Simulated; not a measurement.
Species: Sc2+. Configuration: [Ar] 3d1. All-electron calculation, scalar-relativistic Kohn-Sham, Wu-Cohen GGA, spin-polarised, spherical densities, point nucleus; open shells are filled with parallel spins first. Program: a radial shooting solver on a logarithmic mesh with Libxc functionals.

Normalised radial functions P(r) = r R(r), r in bohr:

r,2p up,2p down,3s up
0.003055,0.0029,0.0029,0.0598
0.004413,0.0058,0.0058,0.0835
0.006428,0.0118,0.0118,0.1159
0.009287,0.0236,0.0236,0.1565
0.01353,0.0474,0.0474,0.2063
0.01954,0.0922,0.0922,0.2581
0.02846,0.1773,0.1773,0.3008
0.04113,0.3238,0.3239,0.3077
0.0599,0.5674,0.5677,0.2414
0.08654,0.9113,0.9117,0.0693
0.126,1.3289,1.3295,-0.2109
0.1821,1.6665,1.6671,-0.4836
0.2652,1.7205,1.7209,-0.5362
0.3832,1.3637,1.3636,-0.1706
0.5582,0.7462,0.7454,0.5213
0.8064,0.2549,0.2543,1.0283
1.175,0.0429,0.0428,0.9537
1.697,0.0030,0.0029,0.4985
2.472,0.0001,0.0001,0.1332
3.571,0.0000,0.0000,0.0161
5.201,0.0000,0.0000,0.0006

2p up: eigenvalue -403.79 eV, 0 radial nodes, <r> = 0.308 bohr, 90 % of the charge inside 0.507 bohr. 2p down: eigenvalue -403.59 eV, 0 radial nodes, <r> = 0.308 bohr, 90 % of the charge inside 0.507 bohr. 3s up: eigenvalue -70.670 eV, 2 radial nodes at r = 0.0961, 0.424 bohr, <r> = 1.07 bohr, 90 % of the charge inside 1.61 bohr.

Cost: the calculation behind this needed 0.14 s (wall time) on one thread (processor not recorded).
